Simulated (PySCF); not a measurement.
HO3S, charge +1. Atoms are numbered in the order given.

```xyz
5

O     -1.3728    -0.5188     0.0000
S     -0.0903     0.0887     0.0000
O      0.3292     1.4385     0.0000
O      1.1131    -0.8683     0.0000
H      0.8876    -1.8312     0.0000
```
Charge +1, spin multiplicity 1.

Coordinates come from a PBE0-D3(BJ)/def2-SVP optimisation. The isomer is the one that the SMILES or the coordinates give; other isomers of the formula were not compared.

These are CAM-B3LYP/def2-TZVPD (PySCF) values and carry that method's errors.

Mulliken values depend strongly on the basis, most of all with diffuse functions as here. ESP charges are fitted to the potential on shells at 1.4 to 2.0 van der Waals radii. Atomic charges (e):

```csv
atom,meta-Löwdin,Mulliken,ESP fit,IAO
O1,-0.53,-0.22,-0.18,-0.61
S2,2.13,1.21,1.10,2.32
O3,-0.51,-0.18,-0.12,-0.59
O4,-0.53,-0.26,-0.28,-0.59
H5,0.44,0.44,0.48,0.47
```
